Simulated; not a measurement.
Cu(PMe3)(SMe) (C4H12CuPS). Total charge 0; singlet. Geometry r2SCAN-D4/def2-SVP, basis def2-TZVP.

```json
{"run": "A", "HOMO (eV)": "-3.82", "LUMO (eV)": "-0.92"}
{"run": "B", "HOMO (eV)": "-4.12", "LUMO (eV)": "-1.25"}
{"run": "C", "HOMO (eV)": "-4.15", "LUMO (eV)": "-0.80"}
{"run": "D", "HOMO (eV)": "-3.97", "LUMO (eV)": "-1.03"}
{"run": "E", "HOMO (eV)": "-5.00", "LUMO (eV)": "-0.20"}
```

No other spin state of charge 0 was run.

Question: The runs used BLYP, LDA (SPW92), PBE, PBE0, r2SCAN. Estimate which is which.

Answer: A BLYP (0 % exact exchange); B LDA (SPW92) (0 % exact exchange); C r2SCAN (0 % exact exchange); D PBE (0 % exact exchange); E PBE0 (25 % exact exchange). Exact exchange lowers occupied and raises empty levels; among semilocal functionals meta-GGAs tend to open the gap a little, and such runs are hard to tell apart. The gap grows from 2.86 eV (LDA (SPW92)) to 4.80 eV (PBE0).

Run times: 5 timed runs behind this (inputs of 19 atoms) took 3.4 to 14 s of wall time each (median 7 s), on 4 threads of Arm Neoverse V1. Of these: r2SCAN-D4/def2-TZVP single point, 12 s. The hosts were shared with other jobs. The program was a development build.
